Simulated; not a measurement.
One change: `CC(C)O[SiH2]Cl` becomes `CC(C)OB(F)S`.

PBE0-D4/def2-TZVP geometries, multiplicity 1. Each molecule was computed in one conformer, which needn't be the lowest.

```json
{"property": "size of the dipole moment (ωB97M-V/def2-TZVPP) / D", "`CC(C)O[SiH2]Cl`": "1.76"}
{"property": "HOMO energy (ωB97M-V/def2-TZVPP) / eV", "`CC(C)O[SiH2]Cl`": "-10.84"}
{"property": "size of the dipole moment (PBE/def2-TZVPP) / D", "`CC(C)O[SiH2]Cl`": "1.73"}
{"property": "HOMO energy (PBE/def2-TZVPP) / eV", "`CC(C)O[SiH2]Cl`": "-7.01"}
{"property": "HOMO energy (B3LYP/def2-TZVPP) / eV", "`CC(C)O[SiH2]Cl`": "-8.26"}
{"property": "LUMO energy (ωB97M-V/def2-TZVPP) / eV", "`CC(C)O[SiH2]Cl`": "2.25"}
```

Question: Give the same properties after the change, and the shifts. (An estimate is asked.)

Answer: the program gave:
```tsv
property	`CC(C)OB(F)S`	shift
size of the dipole moment (ωB97M-V/def2-TZVPP) / D	2.43	0.67
HOMO energy (ωB97M-V/def2-TZVPP) / eV	-9.80	1.04
size of the dipole moment (PBE/def2-TZVPP) / D	2.40	0.67
HOMO energy (PBE/def2-TZVPP) / eV	-6.34	0.67
HOMO energy (B3LYP/def2-TZVPP) / eV	-7.35	0.91
LUMO energy (ωB97M-V/def2-TZVPP) / eV	2.08	-0.17
```

Dipoles are sizes alone; their direction can turn.

B3LYP here is the variant with VWN-RPA as its local correlation; programs differ in this.

Positive LUMOs are unbound, so they and the gaps depend on the basis.

Wall-clock times of runs on species here (15 atoms): PBE0-D4/def2-TZVPP single point (2 runs), 2.3 to 9.5 s each; wB97M-V/def2-TZVPP single point (2 runs), 6.5 to 15 s each; PBE0-D4/def2-TZVP relaxation (2 runs), 29 s to 2.9 min each. They ran on one NVIDIA H100 GPU, with 2 threads of AMD EPYC 7R13. The hosts and some GPUs were shared, and the program was a development build.
